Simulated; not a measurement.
The numbers below are computed, except where a source is named.
Problem. Fl33+, 81 electrons, occupied as [Xe] 4f14 5d10 5f(5/2: 3, 7/2: 0) (not the ground configuration). Code: a radial shooting solver on a logarithmic mesh with Libxc functionals. Model: Dirac Kohn-Sham, BLYP, spin-unpolarised, spherical densities, finite nucleus; Fermi nuclear charge, rms radius 6.1 fm (estimated from 0.836 A^(1/3) + 0.57 fm). Some entries of the table are withheld. Estimate them.

orbital,occ.,eigenvalue (Ry),<r> (bohr),r(max) (bohr)
1s1/2,2,-14840.44,0.009487,0.005021
2s1/2,2,-3099.109,0.03886,0.03342
2p1/2,2,-3029.346,0.02992,0.02144
2p3/2,4,-2146.162,0.04369,0.03384
3s1/2,2,-886.0602,0.1033,0.09659
3p1/2,2,-850.2783,0.09519,0.08750
3p3/2,4,-635.8629,0.1197,0.1114
3d3/2,4,-578.2376,0.1019,0.08408
3d5/2,6,-542.4651,0.1084,0.08985
4s1/2,2,-304.5529,0.2212,0.2138
4p1/2,2,-286.6909,0.2162,0.2077
4p3/2,4,-224.6737,0.2601,0.2509
4d3/2,4,-196.5757,0.2508,0.2367
4d5/2,6,-186.7019,0.2622,0.2476
4f5/2,6,-150.0921,0.2405,0.2012
4f7/2,8,-147.1377,0.2457,0.2058
5s1/2,2,-128.5048,0.4276,0.4208
5p1/2,2,-120.2461,(1),0.4226
5p3/2,4,-100.7740,(2),0.4973
5d3/2,4,-88.30981,0.5188,0.5066
5d5/2,6,-85.31538,0.5371,0.5254
5f5/2,3,-70.00348,0.5604,(3)
5f7/2,0,-69.19692,0.5684,(4)

Solution. 
(1) 5p1/2 <r> (bohr): 0.4314
(2) 5p3/2 <r> (bohr): 0.5045
(3) 5f5/2 r(max) (bohr): 0.5361
(4) 5f7/2 r(max) (bohr): 0.5444

Timing: the calculation behind this took 0.22 s of wall time on one thread (processor not recorded).
